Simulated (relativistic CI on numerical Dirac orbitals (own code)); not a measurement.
**Slater and spin-orbit integrals, Bh LXIX**

These numbers are calculated, not measured: Dirac-Coulomb-Breit CI, orbitals from a KLI potential per configuration, QED by a radiative potential, unscaled Slater integrals (own radial code, finite nucleus).

Slater integrals F^k, G^k are unscaled and averaged over j, outside the closed core [Ar] 3d10; ζ comes from projecting the Hamiltonian with its Breit term on Σ l·s of the shell.

- 4s²4p⁶4d³: F^2(4d,4d) = 399410, F^4(4d,4d) = 272110, ζ(4d) = 411640 cm⁻¹; <r>(4d) = 0.2478, <r^2>(4d) = 0.07046 (bohr units).
- 4s²4p⁶4d²4f: F^2(4d,4d) = 399220, F^4(4d,4d) = 271970, ζ(4d) = 411300, F^2(4d,4f) = 405180, F^4(4d,4f) = 261770, G^1(4d,4f) = 381280, G^3(4d,4f) = 272740, G^5(4d,4f) = 203450, ζ(4f) = 92118 cm⁻¹; <r>(4d) = 0.248, <r^2>(4d) = 0.07054, <r>(4f) = 0.2257, <r^2>(4f) = 0.05731 (bohr units).
- 4s²4p⁵4d⁴: ζ(4p) = 3.7304e+06, F^2(4d,4d) = 399370, F^4(4d,4d) = 272080, F^2(4p,4d) = 398050, G^1(4p,4d) = 485680, G^3(4p,4d) = 311540, ζ(4d) = 410900 cm⁻¹; <r>(4p) = 0.2462, <r^2>(4p) = 0.0692, <r>(4d) = 0.2479, <r^2>(4d) = 0.07047 (bohr units).

Q: Give the Racah parameters of the d shell in 4s²4p⁶4d³.

A: B = F²/49 − 5F⁴/441 = 5066 cm⁻¹ and C = 35F⁴/441 = 21596 cm⁻¹.

Averages of the first 10 configurations, taken without configuration mixing, which lowers the lowest level and can move excited configurations by several eV; other configurations of the list can lie among them:

| Configuration | Parity | States | Average energy above the lowest level (eV) |
| --- | --- | --- | --- |
| 4s²4p⁶4d³ | even | 120 | 233.4 |
| 4s²4p⁶4d²4f | odd | 630 | 651.7 |
| 4s²4p⁵4d⁴ | odd | 1260 | 844.8 |
| 4s4p⁶4d⁴ | even | 420 | 1530.8 |
| 4s4p⁶4d³4f | odd | 3360 | 1945.2 |
| 4s²4p⁶4d4f5s | odd | 280 | 1980.9 |
| 4s²4p⁶4d²5s | even | 90 | 1563.7 |
| 4s²4p⁶4d²5p | odd | 270 | 1871.3 |
| 4s²4p⁶4d²5d | even | 450 | 2158.1 |
| 4s²4p⁵4d³5s | odd | 1440 | 2172.4 |

The run behind this needed 1.2 s (wall time) on one thread of Intel Xeon 6975P-C (Granite Rapids). The host was shared with other jobs.
